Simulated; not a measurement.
Results of a calculation; reference values are marked as such.
The copper ion Cu2+, 27 electrons, occupied as [Ar] 3d9.

Level of theory: Dirac Kohn-Sham, PBEsol, spin-unpolarised, spherical densities, finite nucleus; open shells fill j = l - 1/2 first; Fermi nuclear charge, rms radius 3.8823 fm (a radial shooting solver on a logarithmic mesh with Libxc functionals).

Energy parts (hartree):
| part | energy |
|---|---|
| total | -1652.45882 |
| kinetic | 1680.97477 |
| electron-nucleus | -3959.96142 |
| Hartree | 692.07559 |
| exchange-correlation | -65.54776 |

Orbitals (lengths in bohr, moments of r in powers of bohr):
orbital  occ.  eigenvalue (hartree)  <1/r>
1s1/2       2             -325.8273  29.14
2s1/2       2             -39.93592  6.354
2p1/2       2             -35.11180  6.311
2p3/2       4             -34.35970  6.170
3s1/2       2              -5.14102  2.006
3p1/2       2              -3.64371  1.875
3p3/2       4              -3.54804  1.841
3d3/2       4              -1.09412  1.465
3d5/2       5              -1.08308  1.455

The highest occupied level is 3d5/2 at -29.472 eV. The density falls to 0.001 e/bohr^3 at r = 2.92 bohr. Summed over all electrons, <r^2> = 15.57 bohr^2, which gives a Langevin (diamagnetic) susceptibility term of -12.3 x 10^-6 cm^3/mol. The electron density at the nucleus is 2.215e+04 e/bohr^3.

Cost: the calculation behind this took 0.11 s of wall time on one thread (processor not recorded).
